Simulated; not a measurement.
Species: 3-methoxyprop-1-en-2-ylsilane, C$_{4}$H$_{10}$OSi, net charge 0, singlet state. 
Coordinates optimised at B3LYP-D3(BJ)/def2-TZVP:
SMILES: C=C([SiH3])COC
```xyz
16

C     -0.6806     1.6214     0.3121
C     -0.6244     0.3056     0.1075
Si    -2.1877    -0.7213     0.1055
C      0.6760    -0.4085    -0.1281
O      1.7711     0.4764    -0.1016
C      3.0036    -0.1730    -0.3208
H      0.2147     2.2308     0.3165
H     -1.6234     2.1272     0.4811
H     -3.3478     0.1633     0.3531
H     -2.3602    -1.4134    -1.1966
H     -2.1295    -1.7693     1.1554
H      0.8067    -1.1920     0.6362
H      0.6366    -0.9295    -1.0987
H      3.2018    -0.9282     0.4506
H      3.7818     0.5874    -0.2821
H      3.0298    -0.6629    -1.3026
```

Computed values are from the program. Valence correlation only, unless marked. UHF or UKS for open shells. No spin-orbit coupling. No relativistic terms. CBS(X,Y): correlation extrapolated as X^-3; Hartree-Fock from the larger set.

What is the total energy at CCSD(T)/CBS(cc-pV(T+d)Z,cc-pV(Q+d)Z)?

-522.4134 Eh.

What is the T1 diagnostic at CCSD/cc-pV(Q+d)Z?

0.011.

What is the dipole moment at CCSD(T)/aug-cc-pV(D+d)Z?

1.20 D.

What is the atomisation energy De at CCSD(T)/CBS(cc-pV(T+d)Z,cc-pV(Q+d)Z)?

1451.2 kcal/mol.
